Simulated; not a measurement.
Results of a calculation; reference values are marked as such.
Neutral uranium, 92 electrons, occupied as [Rn] 5f3 6d1 7s2.

Code: a radial shooting solver on a logarithmic mesh with Libxc functionals. Model: Dirac Kohn-Sham, LDA (Slater exchange, Perdew-Wang correlation), spin-unpolarised, spherical densities, finite nucleus; open shells are shared between the two j in proportion to 2j + 1; Fermi nuclear charge, rms radius 5.8571 fm.

Energy parts (eV):
part                       energy
total                  -763301.88
kinetic                 933000.32
electron-nucleus      -1968607.27
Hartree                 284937.43
exchange-correlation    -12632.35

Orbitals (lengths in bohr, moments of r in powers of bohr; r(max) is where P^2 peaks):
[
 {"orbital": "1s1/2", "occ.": "2", "eigenvalue (eV)": "-115560.6", "r(max)": "0.008138", "<1/r>": "122.3"},
 {"orbital": "2s1/2", "occ.": "2", "eigenvalue (eV)": "-21586.12", "r(max)": "0.04861", "<1/r>": "30.94"},
 {"orbital": "2p1/2", "occ.": "2", "eigenvalue (eV)": "-20843.83", "r(max)": "0.03465", "<1/r>": "30.94"},
 {"orbital": "2p3/2", "occ.": "4", "eigenvalue (eV)": "-17021.12", "r(max)": "0.04359", "<1/r>": "22.78"},
 {"orbital": "3s1/2", "occ.": "2", "eigenvalue (eV)": "-5448.753", "r(max)": "0.1372", "<1/r>": "11.26"},
 {"orbital": "3p1/2", "occ.": "2", "eigenvalue (eV)": "-5105.084", "r(max)": "0.1269", "<1/r>": "11.18"},
 {"orbital": "3p3/2", "occ.": "4", "eigenvalue (eV)": "-4224.521", "r(max)": "0.1446", "<1/r>": "9.026"},
 {"orbital": "3d3/2", "occ.": "4", "eigenvalue (eV)": "-3669.230", "r(max)": "0.1112", "<1/r>": "8.932"},
 {"orbital": "3d5/2", "occ.": "6", "eigenvalue (eV)": "-3490.353", "r(max)": "0.1159", "<1/r>": "8.497"},
 {"orbital": "4s1/2", "occ.": "2", "eigenvalue (eV)": "-1387.158", "r(max)": "0.3053", "<1/r>": "4.830"},
 {"orbital": "4p1/2", "occ.": "2", "eigenvalue (eV)": "-1231.322", "r(max)": "0.3010", "<1/r>": "4.725"},
 {"orbital": "4p3/2", "occ.": "4", "eigenvalue (eV)": "-1001.502", "r(max)": "0.3356", "<1/r>": "3.980"},
 {"orbital": "4d3/2", "occ.": "4", "eigenvalue (eV)": "-750.2604", "r(max)": "0.3232", "<1/r>": "3.802"},
 {"orbital": "4d5/2", "occ.": "6", "eigenvalue (eV)": "-707.9634", "r(max)": "0.3332", "<1/r>": "3.648"},
 {"orbital": "4f5/2", "occ.": "6", "eigenvalue (eV)": "-377.4890", "r(max)": "0.2831", "<1/r>": "3.382"},
 {"orbital": "4f7/2", "occ.": "8", "eigenvalue (eV)": "-366.4690", "r(max)": "0.2875", "<1/r>": "3.325"},
 {"orbital": "5s1/2", "occ.": "2", "eigenvalue (eV)": "-308.4050", "r(max)": "0.6342", "<1/r>": "2.146"},
 {"orbital": "5p1/2", "occ.": "2", "eigenvalue (eV)": "-247.6039", "r(max)": "0.6522", "<1/r>": "2.036"},
 {"orbital": "5p3/2", "occ.": "4", "eigenvalue (eV)": "-192.9069", "r(max)": "0.7246", "<1/r>": "1.759"},
 {"orbital": "5d3/2", "occ.": "4", "eigenvalue (eV)": "-103.3775", "r(max)": "0.7840", "<1/r>": "1.535"},
 {"orbital": "5d5/2", "occ.": "6", "eigenvalue (eV)": "-95.2735", "r(max)": "0.8080", "<1/r>": "1.477"},
 {"orbital": "6s1/2", "occ.": "2", "eigenvalue (eV)": "-47.7332", "r(max)": "1.350", "<1/r>": "0.9048"},
 {"orbital": "6p1/2", "occ.": "2", "eigenvalue (eV)": "-30.1186", "r(max)": "1.473", "<1/r>": "0.8001"},
 {"orbital": "6p3/2", "occ.": "4", "eigenvalue (eV)": "-21.1669", "r(max)": "1.671", "<1/r>": "0.6825"},
 {"orbital": "7s1/2", "occ.": "2", "eigenvalue (eV)": "-4.3951", "r(max)": "3.461", "<1/r>": "0.3111"},
 {"orbital": "5f5/2", "occ.": "1.28571", "eigenvalue (eV)": "-3.8632", "r(max)": "1.054", "<1/r>": "0.9205"},
 {"orbital": "5f7/2", "occ.": "1.71429", "eigenvalue (eV)": "-3.0310", "r(max)": "1.076", "<1/r>": "0.8918"},
 {"orbital": "6d3/2", "occ.": "0.4", "eigenvalue (eV)": "-2.7940", "r(max)": "2.352", "<1/r>": "0.4142"},
 {"orbital": "6d5/2", "occ.": "0.6", "eigenvalue (eV)": "-2.2966", "r(max)": "2.483", "<1/r>": "0.3871"}
]

The highest occupied level is 6d5/2 at -2.297 eV. The density falls to 0.001 e/bohr^3 at r = 5.36 bohr.

Time and hardware: the run behind this took 0.22 s of wall time on one thread (processor not recorded).
